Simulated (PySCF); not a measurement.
Match the calculated data to a structure.

All candidates are C3H7ClO2Si.

* 13C NMR: chemical shifts (computed TMS as zero) by class: 68.8 (2 C), 35.3 (1 C) ppm [GIAO PBE0/pcSseg-1]
* Rotational structure: rotational constants A, B, C: 3.846, 1.310, 1.083 GHz [GFN2-xTB]
* Polarisability: 74.5 au [CAM-B3LYP/def2-SVPD]
* NMR, other nuclei: isotropic shieldings of nuclei other than C and H, by class: 273 (2 O), 389 (1 Si), 865 (1 Cl) ppm [GIAO PBE0/pcSseg-1]
* Triplet: lowest triplet excitation (Tamm–Dancoff): 7.70 eV [TDA CAM-B3LYP/def2-SVPD]
* UV, strongest line: among the 8 lowest singlet transitions: S6 at 8.65 eV (143 nm, f = 0.044) [TDDFT CAM-B3LYP/def2-SVPD]

The electronic properties come from PySCF, for the isolated species, density fitting. Levels stand in brackets. One conformer (not necessarily the lowest) at the GFN2-xTB geometry, without solvent, vibrations or thermal averaging. NMR values are class means; diastereotopic atoms form classes of their own.

Task: Which candidate is it?
A. `ClC[SiH]1OCCO1`
B. `Cl[Si@@H]1COCCO1`
C. `Cl[SiH]1OCCCO1`
D. `CC(=O)O[SiH2]CCl`

Result: C. It is `Cl[SiH]1OCCCO1`. Numbering: `[Cl:1][SiH:2]1[O:3][CH2:4][CH2:5][CH2:6][O:7]1`. Its formula, C3H7ClO2Si, gives 1 degree of unsaturation: 1 ring and 0 π bonds in the structure found. 3 carbons fall into 2 classes; from least to most shielded: ring sp3 carbon bound to oxygen [C4/C6] (68.8 ppm, 2 C), ring CH2 carbon [C5] (35.3 ppm). The other shieldings belong to: 273 ppm, silyl ether oxygen [O3/O7]; 389 ppm, chlorine-bound silicon [Si2]; 865 ppm, silicon-bound chlorine [Cl1]. The optimised geometry has point group Cs and is an asymmetric top.

The others, at the same levels:
- `Cl[Si@@H]1COCCO1` fails: it has 3 carbon classes against 2; its computed 13C shifts are 73.5 (1 C), 68.5 (1 C), 67.8 (1 C) ppm and rotational constant A is 3.338 GHz (against 3.846 GHz).
- `ClC[SiH]1OCCO1` fails: its computed 13C shifts are 65.1 (2 C), 29.1 (1 C) ppm, rotational constant A is 5.478 GHz (against 3.846 GHz) and smallest rotational constant is 0.831 GHz (against 1.083 GHz).
- `CC(=O)O[SiH2]CCl` fails: its computed lowest triplet excitation (Tamm–Dancoff) is 5.40 eV (against 7.70 eV), strongest line among the 8 lowest singlet transitions is S6 at 7.84 eV (158 nm, f = 0.038) (against S6 at 8.65 eV) and static isotropic polarisability is 80.7 au (against 74.5 au).

Each candidate is one conformer, not necessarily the lowest. The conformers computed, where there is a choice (atom-mapped SMILES and torsion angles):
- `[CH3:1][C:2](=[O:3])[O:4][SiH2:5][CH2:6][Cl:7]`: C1–C2–O4–Si5 -178°, C2–O4–Si5–C6 179°, O4–Si5–C6–Cl7 -68°

The conformers of `Cl[SiH]1OCCCO1`, `Cl[Si@@H]1COCCO1` and `ClC[SiH]1OCCO1` aren't listed.

Wall-clock times with 14 atoms in the input: PBE0/pcSseg-1 NMR shielding (3 runs), 17 to 66 s each; TDDFT B3LYP/def2-SVPD, 28 s; TDDFT CAM-B3LYP/def2-SVPD (2 runs), 44 to 56 s each; TDDFT PBE0/def2-SVPD, 82 s. They ran on one thread of various Arm Neoverse and Intel Xeon processors (where recorded). This isn't a like-for-like benchmark. Some hosts were shared, so the times are rough.
